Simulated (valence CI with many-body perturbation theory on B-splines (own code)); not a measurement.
Results of a calculation; reference values are marked as such.
## Og113+: what the settings do

Level of theory: configuration interaction combined with many-body perturbation theory (CI+MBPT): three valence electrons over a frozen Dirac-Fock core [He], radial functions for each j: 6 s, 6 p, 5 d, 3 f, 1 g, with the one-electron correlation potential Σ1 (screened to all orders), the two-electron term Σ2, the three-electron term Σ3, Breit, model QED; selected single and double excitations, second order for the rest, scaled by the run's own slope (own B-spline code, finite nucleus).

No measured spectrum was set against this ion. As an estimate, large intervals hold to a few tenths of a per cent, small ones and those within an open d or f shell to about a per cent. The start configuration was taken from a lighter ion of the sequence.

The reference run has the lowest level (2s^2 2p1/2) J=1/2 and an ionisation energy of 62383.5 eV. Its largest variational space holds 3092 state functions.

Levels are named by their leading jj configuration (3d3/2^4 stands for four electrons in 3d with j = 3/2), which in mixed levels can hold well under half, so a name can repeat and another be missing. Letters in brackets count levels of one name in rising energy.

| Level | Reference (eV) | Shift (cm⁻¹) |
| --- | --- | --- |
| (2s 2p1/2^2) J=1/2 | 397 | +414 |
| (2s^2 2p3/2) J=3/2 | 15547 | +1119 |
| (2s 2p1/2 2p3/2) J=3/2 [a] | 15719 | +1420 |
| (2s 2p1/2 2p3/2) J=5/2 | 15746 | +1473 |
| (2s 2p1/2 2p3/2) J=3/2 [b] | 15918 | +1459 |
| (2s 2p1/2 2p3/2) J=1/2 | 15927 | +1483 |
| (2p1/2^2 2p3/2) J=3/2 | 16316 | +1558 |
| (2s 2p3/2^2) J=5/2 | 31325 | +2484 |
| (2s 2p3/2^2) J=1/2 | 31552 | +2496 |
| (2s 2p3/2^2) J=3/2 | 31557 | +2497 |
| (2p1/2 2p3/2^2) J=3/2 | 31742 | +2556 |
| (2p1/2 2p3/2^2) J=5/2 | 31747 | +2554 |

The ionisation energy moves by +0.15 eV.

**Question.** Which of these changes was made?
A. highest l in the core sums 6 → 4
B. cutoff of virtual states (hartree) 27848 → 748000
C. scale of Σ2 1 → 1.2; logarithmic knot step 0.27 → 0.4

**Answer.** B. cutoff of virtual states (hartree) 27848 → 748000.

Timing: 4 timed runs behind this took 3.7 to 4.4 s of wall time each, on one thread of Intel Xeon Platinum 8488C (Sapphire Rapids). The hosts were shared, so the times are rough.
